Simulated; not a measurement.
Rh XVIII, 28 electrons, occupied as [Ar] 3d10 (the NIST ground configuration). Calculated with a radial shooting solver on a logarithmic mesh with Libxc functionals: scalar-relativistic Kohn-Sham, BLYP, spin-polarised, spherical densities, finite nucleus; Fermi nuclear charge, rms radius 4.4945 fm.

Local quantities along the radius. ELF = 1/(1 + alpha^2) is the electron localisation function; alpha = (tau - tau_W)/tau_unif compares the Pauli kinetic energy density with that of the uniform gas (summed over spins). tau is taken from the large components.

```
   r/bohr * ELF (the largest magnitude, 0.999, reaches the edge; | marks zero)
 0.002442 |                                                      *
 0.003055 |                                                      *
 0.003821 |                                                      *
 0.004781 |                                                      *
 0.005981 |                                                      *
 0.007423 |                                                      *
 0.009287 |                                                      *
  0.01162 |                                                      *
  0.01454 |                                                     *
  0.01819 |                                                     *
  0.02275 |                                                  *
  0.02846 |                                           *
  0.03561 |                            *
  0.04455 |                 *
  0.05574 |                 *
  0.06973 |                           *
  0.08724 |                                      *
   0.1091 |                                         *
   0.1365 |                                  *
   0.1708 |                   *
   0.2137 |                 *
   0.2652 |                             *
   0.3318 |                                        *
   0.4151 |                                          *
   0.5194 |                                     *
   0.6498 |                     *
   0.8129 |    *
    1.017 *
    1.272 *
```

On this mesh the ELF has minima near r = 0.050, 0.19 bohr, which separate the shells, and maxima near 0.11 (0.76), 0.42 (0.79).

Run time: the calculation behind this took 0.12 s of wall time on one thread of Arm Neoverse V2. The host was shared, so the time is rough.
